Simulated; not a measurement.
**Al11As11H28 rod of 4 cages (charge 0, multiplicity 1)**

Calculation: PBE-D3(BJ)/def2-SVP run with an electronic-structure code.

```yaml
HOMO: -5.39 eV
dipole_moment: 23.81 D
LUMO: -2.97 eV
HOMO–LUMO gap: 2.42 eV
vertical ionisation energy (Delta-SCF): 7.06 eV
total_energy: -27269.7694 Ha
```

Bonds (Å): Al1–As2 2.473, Al1–As3 2.440, Al1–As4 2.574, Al1–H23 1.597, As2–Al5 2.570, As2–Al7 2.456, As2–H24 1.529, As3–Al6 2.564, As3–Al8 2.440, As3–Al9 2.486, As4–Al10 2.439, As4–Al11 2.477, As4–H25 1.531, Al5–As12 2.501, Al5–H26 1.605, Al5–H27 1.607, Al6–As12 2.512, Al6–H28 1.607, Al6–H29 1.607, Al7–As13 2.456, Al7–As14 2.570, Al7–H30 1.596, Al8–As13 2.473, Al8–As15 2.574, Al8–H31 1.597, Al9–As16 2.600, Al9–H32 1.603, Al9–H33 1.603, Al10–As14 2.466, Al10–As15 2.439, Al10–As19 2.520, Al11–As16 2.458, Al11–As20 2.558, Al11–H34 1.593, As12–Al17 2.501, As12–H35 1.531, As13–Al17 2.570, As13–H36 1.529, As14–H37 1.528, As14–H38 1.528, As15–Al18 2.477, As15–H39 1.531, As16–Al18 2.458, As16–H40 1.531, Al17–H41 1.605, Al17–H42 1.607, Al18–As22 2.558, Al18–H43 1.593, As19–Al21 2.511, As19–H44 1.525, As19–H45 1.525, As20–Al21 2.495, As20–H46 1.527, As20–H47 1.526, Al21–As22 2.495, Al21–H48 1.592, As22–H49 1.527, As22–H50 1.526. Bond angles (°): As2–Al1–As3 108.8, As2–Al1–As4 108.6, As2–Al1–H23 114.6, As3–Al1–As4 101.5, As3–Al1–H23 118.9, As4–Al1–H23 103.0, Al1–As2–Al5 110.3, Al1–As2–Al7 118.2, Al1–As2–H24 106.5, Al5–As2–Al7 107.7, Al5–As2–H24 108.9, Al7–As2–H24 104.9, Al1–As3–Al6 104.6, Al1–As3–Al8 117.3, Al1–As3–Al9 113.3, Al6–As3–Al8 104.6, Al6–As3–Al9 101.7, Al8–As3–Al9 113.3, Al1–As4–Al10 110.1, Al1–As4–Al11 110.4, Al1–As4–H25 113.9, Al10–As4–Al11 111.8, Al10–As4–H25 104.2, Al11–As4–H25 106.2, As2–Al5–As12 95.3, As2–Al5–H26 105.4, As2–Al5–H27 105.1, As12–Al5–H26 112.3, As12–Al5–H27 112.5, H26–Al5–H27 122.0, As3–Al6–As12 102.0, As3–Al6–H28 105.1, As3–Al6–H29 105.1, As12–Al6–H28 110.2, As12–Al6–H29 110.2, H28–Al6–H29 122.0, As2–Al7–As13 105.0, As2–Al7–As14 102.9, As2–Al7–H30 119.7, As13–Al7–As14 102.9, As13–Al7–H30 119.7, As14–Al7–H30 104.0, As3–Al8–As13 108.8, As3–Al8–As15 101.5, As3–Al8–H31 118.9, As13–Al8–As15 108.6, As13–Al8–H31 114.6, As15–Al8–H31 103.0, As3–Al9–As16 100.1, As3–Al9–H32 111.7, As3–Al9–H33 111.7, As16–Al9–H32 102.3, As16–Al9–H33 102.3, H32–Al9–H33 124.6, As4–Al10–As14 109.1, As4–Al10–As15 109.9, As4–Al10–As19 109.3, As14–Al10–As15 109.1, As14–Al10–As19 110.2, As15–Al10–As19 109.3, As4–Al11–As16 104.1, As4–Al11–As20 104.6, As4–Al11–H34 116.7, As16–Al11–As20 106.8, As16–Al11–H34 118.9, As20–Al11–H34 104.7, Al5–As12–Al6 116.6, Al5–As12–Al17 115.5, Al5–As12–H35 101.1, Al6–As12–Al17 116.6, Al6–As12–H35 101.7, Al17–As12–H35 101.1, Al7–As13–Al8 118.2, Al7–As13–Al17 107.7, Al7–As13–H36 104.9, Al8–As13–Al17 110.3, Al8–As13–H36 106.5, Al17–As13–H36 108.9, Al7–As14–Al10 116.6, Al7–As14–H37 114.7, Al7–As14–H38 114.7, Al10–As14–H37 105.6, Al10–As14–H38 105.6, H37–As14–H38 97.4, Al8–As15–Al10 110.1, Al8–As15–Al18 110.4, Al8–As15–H39 113.9, Al10–As15–Al18 111.8, Al10–As15–H39 104.2, Al18–As15–H39 106.2, Al9–As16–Al11 110.3, Al9–As16–Al18 110.3, Al9–As16–H40 111.2, Al11–As16–Al18 117.2, Al11–As16–H40 103.6, Al18–As16–H40 103.6, As12–Al17–As13 95.3, As12–Al17–H41 112.3, As12–Al17–H42 112.5, As13–Al17–H41 105.4, As13–Al17–H42 105.1, H41–Al17–H42 122.0, As15–Al18–As16 104.1, As15–Al18–As22 104.6, As15–Al18–H43 116.7, As16–Al18–As22 106.8, As16–Al18–H43 118.9, As22–Al18–H43 104.7, Al10–As19–Al21 118.5, Al10–As19–H44 111.0, Al10–As19–H45 111.0, Al21–As19–H44 108.2, Al21–As19–H45 108.2, H44–As19–H45 97.9, Al11–As20–Al21 123.9, Al11–As20–H46 111.7, Al11–As20–H47 110.3, Al21–As20–H46 105.9, Al21–As20–H47 104.6, H46–As20–H47 97.0, As19–Al21–As20 99.4, As19–Al21–As22 99.4, As19–Al21–H48 116.3, As20–Al21–As22 99.5, As20–Al21–H48 119.2, As22–Al21–H48 119.2, Al18–As22–Al21 123.9, Al18–As22–H49 111.7, Al18–As22–H50 110.3, Al21–As22–H49 105.9, Al21–As22–H50 104.6, H49–As22–H50 97.0.
Charge 0, spin multiplicity 1.
